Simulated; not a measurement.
A set of 12 reactions (ligand exchange), with CCSD(T)/CBS values in kJ/mol:

```tsv
reaction	ΔE
`[OH][SnH]([OH])[OH]` + CH₃OH → `C[O][SnH]([OH])[OH]` + H₂O	-0.7
`N[SiH2]S[SiH](N)F` + H–F → `N[SiH2]F` + `N[SiH](F)S`	-78.7
`[SiH3][SbH][Cl]` + H–F → `[F][SbH][SiH3]` + HCl	43.8
`[F][Cd][Br]` + HCl → `[F][Cd][Cl]` + HBr	26.1
`[NH2][Zr]([NH2])([F])[I]` + CH₃OH → `C[O][Zr]([NH2])([F])[I]` + NH₃	-85.3
`CO[CH2][SbH2]` + `N[SiH](O)F` → `N[SiH](F)[O][SbH2]` + `COC`	-41.6
`[F][Hf]([F])([Br])[Br]` + HCl → `[F][Hf]([F])([Cl])[Br]` + HBr	1.5
`N[SiH](O)S[SiH3]` + `N[SiH2]S` → `N[SiH2]S[SiH](N)O` + `[SiH3]S`	-15.1
`C[Si](C)(C)O` + NH₃ → `C[Si](C)(N)O` + CH₄	-68.1
`C[SiH](F)[SiH2]F` + `O=CO` → `O=CO[SiH2]F` + `C[SiH2]F`	-115.2
`O[Si@@H](F)N[Si@@H](O)F` + HCl → `O[Si@H](F)N[Si@H](O)Cl` + H–F	44.8
`O[SiH](O)O` + `O[SiH2]O` → `O[SiH2]O[SiH](O)O` + H₂O	-22.9
```

Program: an electronic-structure code. Geometries: PBE0-D4/def2-TZVP. ΔE: electronic, gas phase. CCSD(T)/CBS is the MP2 limit (def2-TZVPP, def2-QZVPP) plus CCSD(T) − MP2 in def2-TZVPP, frozen cores. This one scheme is used for every species. Functionals use def2-TZVPP. B3LYP here is the variant with VWN-RPA as its local correlation; programs differ in this. def2 core potentials past Kr. For Br, Cd, Hf, I, Sb, Sn, Zr outer-core shells are correlated without core-valence functions, which leaves a few kJ/mol of doubt a bond. Scalar relativity is left out up to krypton. One conformer a species, not always the lowest.

Problem. Give the mean, mean absolute and largest difference (level minus CCSD(T)/CBS, kJ/mol) for: PBE-D4, PBE0-D4, B3LYP-D4, ωB97X-V, ωB97M-V, B2PLYP, PBE, r2SCAN, PBE0, B3LYP, SCS-MP2/def2-TZVPP, CCSD/def2-TZVPP, HF/def2-QZVPP, MP2/def2-QZVPP. (An estimate is asked.)

Solution. Computed: 
| level | mean | mean absolute | largest |
| --- | --- | --- | --- |
| PBE-D4 | 3.1 | 7.4 | 30.5 |
| PBE0-D4 | 3.1 | 5.2 | 21.5 |
| B3LYP-D4 | -1.3 | 3.7 | -7.6 |
| ωB97X-V | -0.8 | 4.1 | -11.4 |
| ωB97M-V | -0.5 | 2.7 | -7.2 |
| B2PLYP | -1.5 | 5.0 | -15.4 |
| PBE | 3.2 | 7.1 | 29.6 |
| r2SCAN | -0.1 | 4.4 | -9.7 |
| PBE0 | 3.2 | 4.8 | 20.4 |
| B3LYP | -1.2 | 7.6 | -23.8 |
| SCS-MP2/def2-TZVPP | -1.4 | 3.6 | -10.8 |
| CCSD/def2-TZVPP | -0.2 | 2.9 | -8.6 |
| HF/def2-QZVPP | -3.9 | 12.5 | -38.2 |
| MP2/def2-QZVPP | -0.3 | 2.8 | -8.7 |

The largest T1 diagnostic in the set is 0.016, for `O=CO` (customary mark 0.02).

CCSD(T)/CBS is a level of theory with its own doubt, and the functionals carry their triple-zeta basis error, so these figures describe this set and don't rank the functionals.

Wall times of runs on species here (2 to 15 atoms): PBE-D4/def2-TZVPP single point (39 runs), 0.2 to 39 s each on 2 to 4 threads, plus one NVIDIA H100 GPU for 6 of the runs; B97M-V/def2-TZVPP single point (32 runs), 0.45 to 28 s each on 2 to 4 threads; MP2/def2-QZVPP single point (30 runs), 3.1 to 45 s each on 2 to 4 threads, plus one NVIDIA H100 GPU for 9 of the runs; PBE0-D4/def2-TZVP vibrational analysis (31 runs), 0.8 s to 3.2 min each on 2 to 4 threads, plus one NVIDIA H100 GPU for 2 of the runs. They ran on various AMD EPYC, Arm Neoverse and Intel Xeon processors (where recorded). Some hosts and some GPUs were shared with other jobs. The program was a development build.
